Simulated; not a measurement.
Ra2.5+, configuration [Hg] 7s(up 0.5, down 0.5) 6p(up 2.25, down 2.25) (fractional occupations, a model configuration). Method: scalar-relativistic Kohn-Sham, PBE, spin-polarised, spherical densities, finite nucleus; Fermi nuclear charge, rms radius 5.7211 fm; computed with a radial shooting solver on a logarithmic mesh with Libxc functionals. Some entries of the table are withheld. Estimate them.

| orbital | occ. | eigenvalue (hartree) | r(max) (bohr) | <r^2> (bohr^2) |
|---|---|---|---|---|
| 1s | 2 | -3827.202 | 0.008785 | 0.0002963 |
| 2s | 2 | -704.1370 | 0.05166 | 0.004453 |
| 2p | 6 | -593.7651 | 0.04364 | 0.003896 |
| 3s | 2 | -175.3147 | 0.1459 | 0.02853 |
| 3p | 6 | -144.2890 | 0.1476 | 0.03012 |
| 3d | 10 | (1) | 0.1204 | 0.02502 |
| 4s | 2 | (2) | 0.3260 | 0.1334 |
| 4p | 6 | -33.49271 | 0.3463 | 0.1543 |
| 4d | 10 | (3) | 0.3502 | 0.1700 |
| 4f | 14 | -10.86454 | 0.3080 | 0.1771 |
| 5s | 2 | -9.74211 | 0.6888 | 0.5983 |
| 5p | 6 | -6.70756 | 0.7651 | 0.7641 |
| 5d | 10 | -3.37910 | 0.8804 | 1.121 |
| 6s | 2 | -2.07256 | 1.505 | 3.000 |
| 6p | 4.5 | -1.35719 | 1.791 | 4.420 |
| 7s | 1 | -0.65285 | 3.401 | 14.70 |

Answer. 
(1) 3d eigenvalue (hartree): -115.4323
(2) 4s eigenvalue (hartree): -43.65019
(3) 4d eigenvalue (hartree): -22.61784

The calculation behind this took 0.41 s (wall time) on one thread of Arm Neoverse N1. The host was shared with other jobs, which can slow a run.
